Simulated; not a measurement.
Reaction (substitution at a C–Si bond): `CC(C)[SiH]` + `CCCCN` → `CCCCNC(C)C` + `[SiH2]`

Gas-phase electronic energies from the program, PBE0-D4/def2-TZVP geometries. CCSD(T)/CBS adds triple-zeta CCSD(T) − MP2 to the extrapolated MP2 energy (def2 sets, frozen cores). This one scheme is used for every species. Functionals use def2-TZVPP. B3LYP here is the variant with VWN-RPA as its local correlation; programs differ in this. Each species was taken in one conformer, which may not be the lowest.

CCSD(T)/CBS gives +10.8 kcal/mol.

**Question.** Another level gave +8.4 kcal/mol. Which?
A. PBE0/def2-TZVPP
B. B3LYP-D4/def2-TZVPP
C. MP2/def2-TZVPP
D. CCSD/def2-TZVPP

**Answer.** D. CCSD/def2-TZVPP 8.4, PBE0 14.5, B3LYP-D4 10.5, MP2/def2-TZVPP 12.4 kcal/mol.

Largest T1 diagnostic among the species: 0.014.

In def2-TZVPP, CCSD(T) changes the Hartree–Fock value by +5.0 kcal/mol (the triples alone add +1.1 kcal/mol) and MP2 changes it by +7.9 kcal/mol. From PBE to PBE0 (25 % exact exchange), in def2-TZVPP and without D4, ΔE moves by −1.1 kcal/mol.

CCSD(T)/CBS has its own doubt, a few kJ/mol and more with outer-core shells, so smaller differences from it don't rank the levels.

Wall times of runs on species here: CCSD(T)/def2-TZVPP single point (4 runs), 0.35 s to 10 min each. They ran on 2 to 4 threads of AMD EPYC 7R13 or Intel Xeon 6975P-C (where recorded), plus one NVIDIA H100 GPU for one of the runs. Some shared hosts and GPUs; development build.
